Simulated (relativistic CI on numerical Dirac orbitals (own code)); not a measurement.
## One change at a time: Ra XLIV

Base calculation: Dirac-Coulomb-Breit CI, KLI orbitals optimised for each configuration, QED by a radiative potential, unscaled Slater integrals.

Configurations in the expansion (outside the closed core [Ar] 3d10): 4s²4p⁶4d⁹, 4s²4p⁶4d⁸4f, 4s²4p⁵4d¹⁰, 4s4p⁶4d¹⁰, 4s²4p⁵4d⁹4f, 4s4p⁶4d⁹4f, 4s²4p⁶4d⁸5s, 4s²4p⁶4d⁷4f5s, 4s²4p⁶4d⁸5p, 4s²4p⁵4d⁹5s, 4s²4p⁶4d⁸5f, 4s²4p⁶4d⁷5s5p, 4p⁶4d¹⁰4f, 4s²4p⁵4d⁹5d, 4s4p⁶4d⁹5s, 4s²4p⁶4d⁸6p, 4p⁶4d¹⁰5p, 4p⁶4d⁹4f², 4p⁶4d⁸4f³, 4p⁵4d¹⁰4f², 4p⁵4d⁹4f³, 4p⁶4d⁸4f²5s, 4p⁶4d¹⁰5s, 4p⁵4d¹⁰4f5s, 4p⁶4d⁹5s², 4p⁶4d⁸4f5s², 4p⁵4d¹⁰5s², 4p⁵4d⁹4f5s². Double excitations out of closed p, d and f shells are left out; levels of such configurations are missing from the list, as are those of other unlisted configurations, and high levels can miss mixing partners. These lack a partner that the ground configuration has and come out too high: 4s²4p⁶4d⁸5p, 4s²4p⁵4d⁹5s, 4s²4p⁶4d⁸5f, 4s²4p⁵4d⁹5d, 4s²4p⁶4d⁸6p.

The lowest level and the first level of each name with at least 55 % of one term (blank where a level has no safe partner in the second run):

```
              Level  Base (cm⁻¹)  Shift (cm⁻¹)
    4s²4p⁶4d⁹ ²D5/2            0             0
    4s²4p⁶4d⁹ ²D3/2       348875           +32
4s²4p⁶4d⁸4f ⁴I°15/2      2209085         -1365
4s²4p⁶4d⁸4f ⁴H°13/2      2231286         -1363
 4s²4p⁶4d⁸4f ⁴F°3/2      2418833         -1383
4s²4p⁶4d⁸4f ⁴I°11/2      2471526         -1384
4s²4p⁶4d⁸4f ²K°13/2      2495586         -1374
4s²4p⁶4d⁸4f ²K°15/2      2587474         -1401
```

At this charge energies of transitions that change n are usually good to better than 1 %, and those within a shell (Δn = 0) to a few per cent.

Question: One thing was changed in a second run, which moved the levels as shown. Which?
A. one mean potential for all configurations
B. only the first 3 configurations
C. configuration mixing switched off
D. Breit term removed
E. QED terms removed

Answer: A. One mean potential for all configurations. One potential for all configurations removes the relaxation of the orbitals, which moves whole configurations and changes the integrals a little.

LS names give the leading component of a level, which can be under half, so a name can repeat, a term be missing and a line seem to break the LS rules.

Time and hardware: of two timed runs behind this, the shorter took 7.4 s of wall time and the longer 8.3 s, on one thread of Intel Xeon Platinum 8488C (Sapphire Rapids). The hosts were shared, so the times are rough.
